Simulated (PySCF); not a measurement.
**How methods differ on the ionisation energy of Bh⁸¹⁺**

Bh⁸¹⁺ [Ar] 3d8 [3d3/2^4 3d5/2^4, M_J = 4] → Bh⁸²⁺ [Ar] 3d7 [3d3/2^4 3d5/2^3, M_J = 9/2], as a difference of total energies. All numbers are calculated (PySCF 2.14, the two-component X2C-1e Hamiltonian, in an even-tempered Gaussian basis (14 s from 34 bohr⁻², ratio 2.8; 13 p from 44 bohr⁻², ratio 2.8; 8 d from 44 bohr⁻², ratio 2.8; 3 f from 150 bohr⁻², ratio 3)). Correlated levels: [Ne] frozen; the 58 highest virtual spinors dropped. "Screened" scales the spin-orbit matrix elements by Boettger's factors to mimic the two-electron term; Breit and QED terms are absent.

```csv
method,ionisation energy (eV)
GHF (spin-free),11503.2
GMP2 (spin-free),11504.5
GHF (screened spin-orbit),11346.0
GMP2 (screened spin-orbit),11347.2
```

Breit and QED terms and the two-electron picture change are absent.

The spin-free rows relax to the high-spin LS determinant and lack the spin-orbit shift.

The labels give the starting determinants; with spin-orbit coupling the two ends relaxed to ⟨J²⟩ = 20.00, ⟨L²⟩ = 13.78, ⟨S²⟩ = 2.00 and ⟨J²⟩ = 24.75, ⟨L²⟩ = 17.06, ⟨S²⟩ = 2.63.

For comparison: 11340 ± 160 eV (theoretical estimate listed by NIST; NIST Atomic Spectra Database, ionization energies).
